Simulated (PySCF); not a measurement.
Order these species by their calculated properties.

All species are isolated and taken at one optimised geometry, non-relativistic unless stated; the electronic structure was computed with PySCF and density fitting.

The conformers computed, where there is a choice (atom-mapped SMILES and torsion angles):
- `[CH2:1]=[N:2][CH:3]/[CH:4]=[CH:5]\[CH2:6][F:7]`: C1–N2–C3–C4 -162°, N2–C3–C4–C5 2°, C4–C5–C6–F7 -173°
- `[H]/[N:1]=[CH:2]/[C@@H:3]1[C@@H:4]([F:5])[C@@:6]12[CH:7][CH2:8]2`: N1–C2–C3–C4 23°
- `[CH2:1]=[CH:2][CH2:3][N:4][C:5](=[CH2:6])[F:7]`: C1–C2–C3–N4 153°, C2–C3–N4–C5 -163°, C3–N4–C5–C6 180°
- `[H]/[N:7]=[C:6]/[CH2:5][C@H:3]([CH:2]=[CH2:1])[F:4]`: C1–C2–C3–F4 15°, C2–C3–C5–C6 -163°, C3–C5–C6–N7 14°
- `[CH2:1]=[C:2]([F:3])/[N:4]=[CH:5]/[CH:6][CH3:7]`: C1–C2–N4–C5 180°, N4–C5–C6–C7 180°
- `[H]/[C:1]=[CH:2]\[Si@:3]([SiH3:4])([PH2:5])[SiH2:6][OH:7]`: C1–C2–Si3–Si4 -19°, C2–Si3–Si6–O7 144°, H–P5–Si3–C2 166°, H–P5–Si3–C2 73°, H–O7–Si6–Si3 -59°
- `[CH2:1]=[CH:2][C:3]1[CH2:4][C:5]([F:6])=[CH:7][NH:8]1`: C1–C2–C3–C4 0°
- `[N:1]#[C:2][CH2:3]/[CH:4]=[CH:5]\[O-:6]`: C2–C3–C4–C5 -118°

Question: Rank by isotropic g value, lowest first (unrestricted B3LYP/pcH-1, mean-field spin–orbit at GFN2-xTB geometries).
A. `CC1=CC=C[N][C@H]1F` [radical]
B. `N(/C(=C)F)=C\[CH]C` [radical]
C. `[H]/N=C/[C@@H]1[C@@H](F)[C@@]12[CH]C2` [radical]
D. `C=CC[N]C(=C)F` [radical]
E. `[C](=C/[Si@](P)([SiH2]O)[SiH3])/[H]` [radical]
F. `C=N[CH]/C=C\CF` [radical]
G. `[H]/N=[C]/C[C@@H](F)C=C` [radical]

Answer: G (2.00140), E (2.00223), F (2.00236), C (2.00278), A (2.00293), B (2.00316), D (2.00340).

Question: By how much do the two ends of that ranking differ?

Answer: By 0.00200, between `C=CC[N]C(=C)F` [doublet state] and `[H]/N=[C]/C[C@@H](F)C=C` [doublet state].

Question: Rank by smallest rotational constant, lowest first (GFN2-xTB).
A. `C=N[CH]/C=C\CF` [radical]
B. `CC1=CC=C[N][C@H]1F` [radical]
C. `C=CC[N]C(=C)F` [radical]
D. `C(=C/[O-])/CC#N`
E. `[H]/[C]=C\[Si@]([SiH3])(P)[SiH2]O` [radical]
F. `C=C[C]1CC(F)=CN1` [radical]

Answer: E (0.757 GHz), F (1.050 GHz), C (1.104 GHz), A (1.181 GHz), B (1.384 GHz), D (1.813 GHz).

Question: By how much do the two ends of that ranking differ?

Answer: By 1.056 GHz, between `N#CC/C=C\[O-]` and `[H]/[C]=C\[Si@]([SiH3])(P)[SiH2]O` [doublet state].

Cost: 9 timed runs behind this (inputs of 10 to 17 atoms) took 13 s to 2.1 min of wall time each (median 53 s), on one thread of various Arm Neoverse and Intel Xeon processors. The hosts were shared, so the times are rough.
